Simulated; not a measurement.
All-electron atom: Sb XX in [Ar] 3d10 4s2 4p2.

All-electron calculation, Dirac Kohn-Sham, PBE, spin-unpolarised, spherical densities, finite nucleus; open shells are shared between the two j in proportion to 2j + 1; Fermi nuclear charge, rms radius 4.6802 fm. Program: a radial shooting solver on a logarithmic mesh with Libxc functionals.

Energy parts (eV):
| part | energy |
|---|---|
| total | -172351.018 |
| kinetic | 182084.901 |
| electron-nucleus | -401283.493 |
| Hartree | 50995.321 |
| exchange-correlation | -4147.747 |

Orbitals (lengths in bohr, moments of r in powers of bohr; <r^-3> diverges for s and p1/2):
orbital      occ.  eigenvalue (eV)  <1/r>      <r>     <r^2>  <r^-3>
1s1/2           2        -30815.35  54.32  0.02842  0.001094       -
2s1/2           2        -5131.396  12.64   0.1221   0.01763       -
2p1/2           2        -4836.568  12.62   0.1031   0.01307       -
2p3/2           4        -4584.188  11.71   0.1086   0.01437    4607
3s1/2           2        -1402.319  4.527   0.3269    0.1222       -
3p1/2           2        -1282.046  4.441   0.3169    0.1165       -
3p3/2           4        -1234.286  4.220   0.3277    0.1244   890.1
3d3/2           4        -1023.636  4.078   0.2971    0.1043   142.1
3d5/2           6        -1013.551  4.021   0.3005    0.1065   132.3
4s1/2           2        -584.1908  2.027   0.7041    0.5561       -
4p1/2    0.666667        -538.8560  1.958   0.7161    0.5787       -
4p3/2     1.33333        -526.2870  1.894   0.7329    0.6059   237.1
4d3/2           0        -450.9740  1.767   0.7518    0.6449   35.41
4d5/2           0        -448.4628  1.752   0.7566    0.6529   33.01
5s1/2           0        -319.8357  1.146    1.243     1.725       -

The highest occupied level is 4p3/2 at -526.29 eV. Summed over all electrons, <r^2> = 4.458 bohr^2, which gives a Langevin (diamagnetic) susceptibility term of -3.53 x 10^-6 cm^3/mol.

Cost: the calculation behind this took 0.09 s on one thread (processor not recorded).
